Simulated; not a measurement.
Wavefunction ladder for `C[O][InH][O]C`

```json
{"atom": "C1", "x (Å)": "-0.5515", "y (Å)": "-2.3713", "z (Å)": "0.3330"}
{"atom": "O2", "x (Å)": "-1.2190", "y (Å)": "-1.4041", "z (Å)": "1.1077"}
{"atom": "In3", "x (Å)": "-0.8411", "y (Å)": "0.5176", "z (Å)": "0.9307"}
{"atom": "O4", "x (Å)": "0.5298", "y (Å)": "0.7063", "z (Å)": "-0.4868"}
{"atom": "C5", "x (Å)": "1.0664", "y (Å)": "1.9260", "z (Å)": "-0.9157"}
{"atom": "H6", "x (Å)": "0.0865", "y (Å)": "-2.9928", "z (Å)": "0.9734"}
{"atom": "H7", "x (Å)": "0.0792", "y (Å)": "-1.9425", "z (Å)": "-0.4543"}
{"atom": "H8", "x (Å)": "-1.2884", "y (Å)": "-3.0288", "z (Å)": "-0.1433"}
{"atom": "H9", "x (Å)": "-1.5505", "y (Å)": "1.7805", "z (Å)": "1.8034"}
{"atom": "H10", "x (Å)": "2.1494", "y (Å)": "1.9490", "z (Å)": "-0.7396"}
{"atom": "H11", "x (Å)": "0.6364", "y (Å)": "2.8065", "z (Å)": "-0.4151"}
{"atom": "H12", "x (Å)": "0.9028", "y (Å)": "2.0536", "z (Å)": "-1.9933"}
```

Charge 0, multiplicity 1. Correlated methods include outer-core shells of In, which these sets cover unevenly. In takes the def2 core potential. All single points use the PBE0-D4/def2-TZVP geometry. It is one conformer, not always the lowest. Frozen core, restricted reference, the Gaussian-basis code of the program.

| basis | HF (Eh) | MP2 corr. | CCSD corr. | (T) | CCSD(T) total |
| --- | --- | --- | --- | --- | --- |
| def2-SVP | -418.54140 | -0.74998 | -0.79670 | -0.02146 | -419.35956 |
| def2-TZVPP | -418.82800 | -1.12012 | -1.14428 | -0.04158 | -420.01386 |
| def2-QZVPP | -418.84140 | -1.37063 | – | – | – |

Wall-clock times of runs on this molecule (12 atoms): PBE0-D4/def2-SVP single point, 1.4 s; PBE0-D4/def2-TZVPP single point, 3.5 s; CCSD(T)/def2-SVP single point, 13 s; MP2/def2-QZVPP single point, 32 s; PBE0-D4/def2-TZVP vibrational analysis, 3.9 min; CCSD(T)/def2-TZVPP single point, 6.9 min. They ran on 4 threads of Arm Neoverse V1. The hosts were shared, and the program was a development build.
